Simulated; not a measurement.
Reactions of C$_{2}$H$_{10}$GeSi, SMILES `C[SiH](C)[GeH3]`.

Isolated molecules relaxed with PBE0-D4/def2-TZVP; ΔE leaves out vibrations. CCSD(T)/CBS adds triple-zeta CCSD(T) − MP2 to the extrapolated MP2 energy (def2 sets, frozen cores). This one scheme is used for every species. Functionals use def2-TZVPP. B3LYP here is the variant with VWN-RPA as its local correlation; programs differ in this. Elements past krypton have def2 core potentials. For Ge, Sn outer-core shells are correlated without core-valence functions, which leaves a few kJ/mol of doubt a bond. Scalar relativity is left out up to krypton. One conformer a species, not always the lowest.

```
                                                                           reaction  CCSD/CBS(def2) (kcal/mol)  B3LYP-D4 (kcal/mol)  MP2/CBS(def2) (kcal/mol)  HF/CBS(def2) (kcal/mol)  CCSD(T)/CBS(def2) (kcal/mol)
                     `C[SiH](C)[GeH3]` + `BC(=C)O` → `BC(=C)[O][GeH3]` + `C[SiH2]C`                       -0.3                 -0.5                      -1.0                     -5.4                          -0.1
          `C[SiH](C)[GeH3]` + `[CH3][AlH][SH]` → `[CH3][AlH][S]C` + `C[SiH2][GeH3]`                       15.5                 14.7                      15.8                     14.5                          15.4
                               `C[SiH](C)[GeH3]` + CH₃OH → `CO[SiH](C)[GeH3]` + CH₄                      -23.6                -24.7                     -23.8                    -26.2                         -23.4
`C[SiH](C)[GeH3]` + `[OH][SnH]([Cl])[Cl]` → `C[O][SnH]([Cl])[Cl]` + `C[SiH2][GeH3]`                       23.1                 21.7                      24.9                     19.9                          23.2
                                         `C[SiH](C)[GeH3]` + H₂ → `C[SiH2]C` + GeH₄                       -1.8                 -1.1                       0.5                     -9.4                          -0.5
```

Largest T1 diagnostic: 0.013, for `BC(=C)[O][GeH3]`.

Wall-clock times of runs on species here (2 to 15 atoms): PBE0-D4/def2-TZVPP single point (14 runs), 0.05 to 15 s each on 2 to 8 threads, plus one NVIDIA H100 GPU for one of the runs; PBE0-D4/def2-TZVP vibrational analysis (11 runs), 0.15 s to 6.5 min each on 2 to 8 threads. They ran on various AMD EPYC, Arm Neoverse and Intel Xeon processors (where recorded). Some hosts and some GPUs were shared, and the program was a development build.
